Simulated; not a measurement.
The numbers below are computed, except where a source is named.
Species: Og. Configuration: [Rn] 5f14 6d10 7s2 7p6 (a chosen configuration; the ground configuration is not known). Code: a radial shooting solver on a logarithmic mesh with Libxc functionals. Model: Dirac Kohn-Sham, SOGGA, spin-unpolarised, spherical densities, finite nucleus; Fermi nuclear charge, rms radius 6.14 fm (estimated from 0.836 A^(1/3) + 0.57 fm).

Unscreened Slater integrals over Kohn-Sham orbitals (hartree). Large and small components are both included.

\begin{tabular}{lr}
integral & value \\ \hline
F0(7p3/2,7p3/2) & 0.30501 \\
F2(7p3/2,7p3/2) & 0.16416 \\
F0(7p3/2,7p1/2) & 0.34912 \\
G2(7p3/2,7p1/2) & 0.14362 \\
F0(7p3/2,7s1/2) & 0.36182 \\
G1(7p3/2,7s1/2) & 0.14048 \\
F0(7p3/2,6d5/2) & 0.37817 \\
F2(7p3/2,6d5/2) & 0.12092 \\
G1(7p3/2,6d5/2) & 0.042012 \\
G3(7p3/2,6d5/2) & 0.036206 \\
F0(7p1/2,7p1/2) & 0.43151 \\
F0(7p1/2,7s1/2) & 0.46043 \\
G1(7p1/2,7s1/2) & 0.31236 \\
F0(7p1/2,6d5/2) & 0.50287 \\
G3(7p1/2,6d5/2) & 0.11759 \\
F0(7s1/2,7s1/2) & 0.49763 \\
F0(7s1/2,6d5/2) & 0.55720 \\
G2(7s1/2,6d5/2) & 0.19384 \\
F0(6d5/2,6d5/2) & 0.67027 \\
F2(6d5/2,6d5/2) & 0.36156 \\
F4(6d5/2,6d5/2) & 0.24603 \\
\end{tabular}

Cost: the calculation behind this took 0.22 s (wall time) on one thread (processor not recorded).
